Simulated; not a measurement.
Values are calculated unless marked as measured or tabulated.
Kinetic energies: the exact non-interacting value of the Kohn-Sham orbitals and orbital-free approximations, in hartree. Species: Cr+ [Ar] 3d5; Mc [Rn] 5f14 6d10 7s2 7p3. Code: a radial shooting solver on a logarithmic mesh with Libxc functionals. Model: non-relativistic Kohn-Sham, PBE, spin-polarised, spherical densities, point nucleus. Every spin shell is full or empty, so the densities are truly spherical. Functionals are evaluated on that one density, not self-consistently.

functional,Cr+,Mc
exact,1043.10,43582.6
Thomas-Fermi,973.16,41795
von Weizsacker,557.30,13650
TF + vW,1530.5,55445
TF + vW/9,1035.1,43311
TF + vW/5,1084.6,44525
LC94,1042.9,43599
APBEK,1044.0,43603
revAPBEK,1046.9,43652
Perdew 92,1035.2,43314
Thakkar,1039.1,43201
Pearson,1028.9,43261
LKT,1312.9,49636
PG1,1258.5,48285
DePristo-Kress,1042.2,43493
Ernzerhof,1039.9,43386

Of two timed runs behind this, the shorter took 0.25 s of wall time and the longer 0.57 s, on one thread (processor not recorded).
